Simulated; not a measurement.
Consider the isomerisation: `O[CH]([SiH3])[GeH3]` → `CO[SiH2][GeH3]`.

Computed with an electronic-structure code on PBE0-D4/def2-TZVP structures; ΔE is electronic, products minus reactants. CCSD(T)/CBS is the MP2 limit (def2-TZVPP, def2-QZVPP) plus CCSD(T) − MP2 in def2-TZVPP, frozen cores. DFT in def2-TZVPP. For Ge outer-core shells are correlated without core-valence functions, which leaves a few kJ/mol of doubt a bond. Scalar relativity is left out up to krypton. Each species was taken in one conformer, which may not be the lowest.

```json
{"level": "PBE", "ΔE (kcal/mol)": "-32.2"}
{"level": "CCSD/CBS(def2)", "ΔE (kcal/mol)": "-33.0"}
```

Problem. What does CCSD(T)/CBS give? (Estimate.)

Solution. Computed: -32.2 kcal/mol. The listed levels differ from it by 0.0, -0.8 kcal/mol.

Largest T1 diagnostic among the species: 0.012.

In def2-TZVPP, CCSD(T) changes the Hartree–Fock value by +5.0 kcal/mol (the triples alone add +0.8 kcal/mol) and MP2 changes it by +5.2 kcal/mol. From PBE to PBE0 (25 % exact exchange), in def2-TZVPP and without D4, ΔE moves by −0.9 kcal/mol.

CCSD(T)/CBS has its own doubt, a few kJ/mol and more with outer-core shells, so smaller differences from it don't rank the levels.

Wall-clock times of runs on species here (12 atoms): PBE0-D4/def2-TZVPP single point (2 runs), 3.7 to 6.5 s each; CCSD(T)/def2-TZVPP single point (2 runs), 3.8 to 6.5 min each. They ran on 4 threads of Arm Neoverse N1 or Arm Neoverse V1. The hosts were shared with other jobs. The program was a development build.
